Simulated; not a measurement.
Reactions of `[CH3][GeH2][CH2]Br`.

Isolated molecules relaxed with PBE0-D4/def2-TZVP; ΔE leaves out vibrations. CCSD(T)/CBS adds triple-zeta CCSD(T) − MP2 to the extrapolated MP2 energy (def2 sets, frozen cores). This one scheme is used for every species. DFT in def2-TZVPP. Elements past krypton have def2 core potentials. For Br, Ge, Te outer-core shells are correlated without core-valence functions, which leaves a few kJ/mol of doubt a bond. Scalar relativity is left out up to krypton. Each species was taken in one conformer, which may not be the lowest.

| reaction | ωB97M-V (kcal/mol) |
| --- | --- |
| `[CH3][GeH2][CH2]Br` + HCl → `[CH3][GeH2][CH2]Cl` + HBr | 2.6 |
| `[CH3][GeH2][CH2]Br` + CH₃SH → `[CH3][GeH2][CH2]S` + `CBr` | -0.3 |
| `[CH3][GeH2][CH2]Br` + `CCCCCC` → `CCCCCCCBr` + `[CH3][GeH3]` | 3.2 |
| `[CH3][GeH2][CH2]Br` + H–F → `[CH3][GeH2][F]` + `CBr` | -19.9 |
| `[CH3][GeH2][CH2]Br` + H₂Te → `[CH3][GeH2][TeH]` + `CBr` | -19.7 |
| `[CH3][GeH2][CH2]Br` + HCl → `ClCBr` + `[CH3][GeH3]` | 14.5 |

Q: Give the CCSD(T)/CBS values in the same order. (Best estimate.)

A: the program gave: 3.3, -0.2, 3.5, -17.0, -20.0, 15.8 kcal/mol.

Largest T1 diagnostic: 0.011, for `[CH3][GeH2][F]`.

Wall-clock times of runs on species here: CCSD(T)/def2-TZVPP single point (15 runs), 0.25 s to 3.9 min each. They ran on 2 to 4 threads of various AMD EPYC, Arm Neoverse and Intel Xeon processors (where recorded), plus one NVIDIA H100 GPU for 3 of the runs. Some shared hosts and GPUs; development build.
